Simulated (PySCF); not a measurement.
Spinor energies of Ac+ (actinium, charge +1)

Start: [Rn] 7s2. Calculated with PySCF 2.14 in dyall-v3z (33s29p20d13f2g, 329 functions): generalised Hartree-Fock with the X2C-1e Hamiltonian and a Gaussian nucleus; one run each with spin-orbit coupling (SO) switched off, then screened by Boettger's factors.

```tsv
spinor shell	electrons	ε, spin-free (eV)	ε, screened SO (eV)	weight of nominal j (screened SO)	rms radius, screened SO (bohr)
1s1/2	2	-107419.5	-107355.2	1.000	0.0161
2s1/2	2	-20011.0	-19990.4	1.000	0.0650
2p1/2	2	-16848.8	-19232.5	1.000	0.0546
3s1/2	2	-5078.3	-5071.4	1.000	0.166
3p1/2	2	-4180.8	-4728.0	1.000	0.158
3p3/2	4	-4180.8	-3975.7	1.000	0.176
3d3/2	4	-3339.3	-3429.9	1.000	0.153
3d5/2	6	-3339.3	-3274.3	1.000	0.158
4s1/2	2	-1311.9	-1309.6	1.000	0.359
4p1/2	2	-1013.6	-1155.2	1.000	0.359
4p3/2	4	-1013.6	-959.74	1.000	0.395
4d3/2	4	-689.96	-711.21	1.000	0.397
4d5/2	6	-689.96	-674.05	1.000	0.408
4f5/2	6	-341.74	-345.80	1.000	0.407
4f7/2	8	-341.74	-336.61	1.000	0.412
5s1/2	2	-300.99	-300.23	1.000	0.760
5p1/2	2	-208.03	-239.57	1.000	0.798
5p3/2	4	-208.03	-195.79	1.000	0.878
5d3/2	4	-100.22	-103.84	1.000	1.01
5d5/2	6	-100.22	-97.186	1.000	1.04
6s1/2	2	-57.524	-57.394	1.000	1.71
6p1/2	2	-32.635	-38.134	1.000	1.91
6p3/2	4	-32.635	-30.542	1.000	2.15
7s1/2	2	-10.688	-10.695	1.000	4.34
```

Q: Where does 2p3/2 lie, and what is the 2p spin-orbit splitting (screened SO)?

A: At -15978.8 eV, 3253.7 eV above 2p1/2.

| quantity | spin-free | screened SO |
| --- | --- | --- |
| E (hartree) | -25681.12658 | -25748.30564 |
| M_J | 0 | 0 |
| ⟨J²⟩ | 0.000 | 0.000 |
| ⟨L²⟩ | 0.000 | 0.357 |
| ⟨S²⟩ | 0.000 | 0.357 |

Breit and QED terms are absent; they matter most for the inner s and p1/2 levels.

Densities and radii are taken from the X2C orbitals without a picture-change correction, which distorts them close to the nucleus.

Without spin-orbit coupling the j labels of p, d and f shells carry no meaning; the spin-free column gives the mean over the occupied spinors of each nl shell.

Cost: of two timed runs behind this, the shorter needed 65 s of wall time and the longer 1.9 min, on 8 threads of AMD EPYC 7R43. The hosts were shared with other jobs, which can slow a run. Work shared with other runs, such as the integrals, isn't counted.
